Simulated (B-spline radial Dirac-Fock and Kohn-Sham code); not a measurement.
**The N7-O45O45 Auger spectrum of Cm²⁺**

System: the Cm²⁺ ion in the configuration [Rn] 5f8.

Input file task.json (cfg lists n, l and occupation; rrms is the nuclear radius in fm):

```json
{"items": [{
  "Z": 96,
  "q": 2,
  "cfg": [[1, 0, 2], [2, 0, 2], [2, 1, 6], [3, 0, 2], [3, 1, 6], [3, 2, 10], [4, 0, 2], [4, 1, 6], [4, 2, 10], [4, 3, 14], [5, 0, 2], [5, 1, 6], [5, 2, 10], [5, 3, 8], [6, 0, 2], [6, 1, 6]],
  "A": 247,
  "rrms": 5.8153,
  "do": ["binding", "quiet", "double"]
}]}
```

Launch: `python xray_run.py task.json out`

The computed values come from a radial B-spline solver: relaxed Dirac-Fock hole states (ΔSCF) with Breit and QED corrections and a finite nucleus. The two-hole levels come from diagonalising the Coulomb interaction among the jj configurations; intensities are independent-particle Coulomb rates. Kinetic energies are from the vacuum level. The model has no electron correlation. Open outer shells are spectators and are not coupled to the holes.

| kinetic energy (eV) | J | leading jj holes (weight) | leading LS term (weight) | intensity (%) |
| --- | --- | --- | --- | --- |
| 172.8 | 0 | O4O4 (0.97) | ¹S0 (0.57) | 4.5 |
| 178.6 | 2 | O4O4 (0.98) | ³F2 (0.56) | 2.9 |
| 187.1 | 4 | O4O5 (0.99) | ¹G4 (0.89) | 50.4 |
| 187.6 | 1 | O4O5 (1.00) | ³P1 (1.00) | 0.4 |
| 188.6 | 2 | O4O5 (0.98) | ³P2 (0.51) | 4.3 |
| 190.7 | 3 | O4O5 (1.00) | ³F3 (1.00) | 6.3 |
| 194.8 | 0 | O5O5 (0.97) | ³P0 (0.57) | 2.7 |
| 199.1 | 2 | O5O5 (1.00) | ¹D2 (0.49) | 9.1 |
| 201.1 | 4 | O5O5 (0.99) | ³F4 (0.89) | 19.3 |

The strongest line, by its leading LS label ¹G4, lies at 187.1 eV. The mean weight of the leading component is 0.99 in jj and 0.72 in LS coupling, so jj labels describe these levels better.

Run: 73 s of CPU time on 1 thread of Neoverse-V1 (shared host), peak memory 0.66 GiB.
